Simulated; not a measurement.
Values are calculated unless marked as measured or tabulated.
Fractional charge and spin in the 7s shell of fermium: the spin-up occupation runs from 0 to 1 and the spin-down occupation from 0 to 1; the fullest corner is Fm, [Rn] 5f(up 6, down 6) 7s(up 1, down 1). Level of theory: scalar-relativistic Kohn-Sham, BLYP, spin-polarised, spherical densities, finite nucleus; Fermi nuclear charge, rms radius of each element as measured or else 0.836 A^(1/3) + 0.57 fm (a radial shooting solver on a logarithmic mesh with Libxc functionals). Energy (eV) above the fullest corner. The planes named below are the two flat planes that join the four corners, with an edge along up + down = one added electron.

down \ up       0     0.5      1
0          19.469  12.270  6.598
0.5        12.270   6.720  2.623
1           6.598   2.623  0.000

Corners above the fullest one (they belong to Fm+ and the next ion): (up 1, down 0) 6.598 eV, (up 0, down 1) 6.598 eV, (up 0, down 0) 19.469 eV. With half an added electron in each spin the energy lies 0.122 eV from the planes, and with half an added electron in spin up alone -0.764 eV. The planes are only a guide here: the flat-plane condition holds for ground states with one frontier orbital, while other shells are open and held unpolarised.

Run times: 6 timed runs behind this took 0.45 to 0.52 s of wall time each (median 0.46 s), on one thread (processor not recorded).
